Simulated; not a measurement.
A geometry optimisation was started from the structure below. [AlF2]+ (intended: SMILES [F][Al+][F]), positions of Al1 and F2 exchanged.

```xyz
3

Al    -0.1788     1.2080    -1.0547
F      0.0053     0.0036     0.0009
F      0.1735    -1.2116     1.0538
```
Charge +1, spin multiplicity 1.

**Question.** Does this structure survive relaxation with PBE/def2-TZVP, restricted, and what comes out?

**Answer.** After 6 energy evaluations the energy has fallen by 23.24 kJ/mol and it ends as a unit of AlF + F held by a long F2···F3 bond of 1.72 Å (total charge +1). The end point (C∞v): minimum.

Final geometry:
```xyz
3

Al    -0.1877     1.2894    -1.1236
F      0.0000     0.0004    -0.0003
F      0.1877    -1.2899     1.1239
```

Another start of this set ends 592.2 kJ/mol lower at this level (the intended structure, SMILES [F][Al+][F]; D∞h). Which piece holds the charge is not read from the run. Bonds are judged by distance (1.2 times the sum of covalent radii, 1.32 for bridging hydrogen, 1.5 where pieces are held stiffly; atoms across a flat four-ring of two O, N, S or halogen bridges, and doubly bridged s-block atoms, are not joined).
